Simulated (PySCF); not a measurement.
Predicted microwave data (PySCF 2.14.0, PBE0-D3(BJ)/def2-SVP geometry optimisation, gas phase) for one isomer of C5H12O2Si:

| Item | Value |
| --- | --- |
| Rotational constants | A = 4620, B = 729.2, C = 689.5 MHz |
| Dipole components | \|μa\| = 0.28 D, \|μb\| = 0.91 D, \|μc\| = 0.21 D |
| Inertial defect | -69.56 u·Å² |
| κ | -0.98 |

Problem. Which candidate fits, each taken in the one conformer that was computed?
A. `[CH3:1][CH2:2][CH2:3][CH2:4][C:5](=[O:6])[O:7][SiH3:8]` with C1–C2–C3–C4 180°, C2–C3–C4–C5 178°, C3–C4–C5–O6 -7°, C4–C5–O7–Si8 178°
B. `[CH3:1][O:2][SiH2:3][O:4][CH2:5][CH:6]1[CH2:7][CH2:8]1` with C1–O2–Si3–O4 63°, O2–Si3–O4–C5 63°, Si3–O4–C5–C6 81°, O4–C5–C6–C7 75°
C. `[CH3:1][CH2:2][SiH:3]1[O:4][CH2:5][CH2:6][CH2:7][O:8]1` with C1–C2–Si3–O4 58°, C2–Si3–O4–C5 -150°, Si3–O4–C5–C6 48°, O4–C5–C6–C7 -59°, C5–C6–C7–O8 58°
D. `[SiH3:1][CH2:2][C@@H:3]1[CH2:4][CH2:5][O:6][CH2:7][O:8]1` with Si1–C2–C3–C4 169°, C2–C3–C4–C5 -173°, C3–C4–C5–O6 53°, C4–C5–O6–C7 -56°, C5–O6–C7–O8 60°
E. `[CH3:1][CH2:2][O:3][C@@H:4]1[CH2:5][CH2:6][SiH2:7][O:8]1` with C1–C2–O3–C4 -179°, C2–O3–C4–C5 -177°, O3–C4–C5–C6 -75°, C4–C5–C6–Si7 -33°, C5–C6–Si7–O8 13°, C6–Si7–O8–C4 12°

Solution. B. It is CO[SiH2]OCC1CC1, a near-prolate asymmetric top, point group C1. The candidates at the same level (rigid rotor, commonest isotopes):

```
              SMILES  A (MHz)  B (MHz)  C (MHz)  μa (D)  μb (D)  μc (D)  Δ (u·Å²)  point group                        rotor
      CC[SiH]1OCCCO1     2789     1284     1164    1.09    0.02    0.40   -140.53            –               asymmetric top
CCO[C@@H]1CC[SiH2]O1     3116     1086    995.5    0.03    0.76    0.26   -119.96           C1  near-prolate asymmetric top
     CO[SiH2]OCC1CC1     4620    729.2    689.5    0.28    0.91    0.21    -69.56           C1  near-prolate asymmetric top
    CCCCC(=O)O[SiH3]     7405    556.9    528.3    0.36    1.44    0.02    -19.00      near Cs  near-prolate asymmetric top
[SiH3]C[C@@H]1CCOCO1     3973    975.5    825.9    0.66    1.71    1.08    -33.33           C1  near-prolate asymmetric top
```

`[SiH3]C[C@@H]1CCOCO1` has B 34 % too high; `CCCCC(=O)O[SiH3]` has A 60 % too high; `CCO[C@@H]1CC[SiH2]O1` has B 49 % too high; `CC[SiH]1OCCCO1` has B 76 % too high. No structure here is proved a minimum.

Time and hardware: 5 timed runs behind this (PBE0-D3(BJ)/def2-SVP geometry optimisation; inputs of 20 atoms) needed 2.7 to 6 min of wall time each (median 2.9 min), on one thread of various AMD EPYC, Arm Neoverse and Intel Xeon processors (where recorded). Some hosts were shared, so the times are rough.
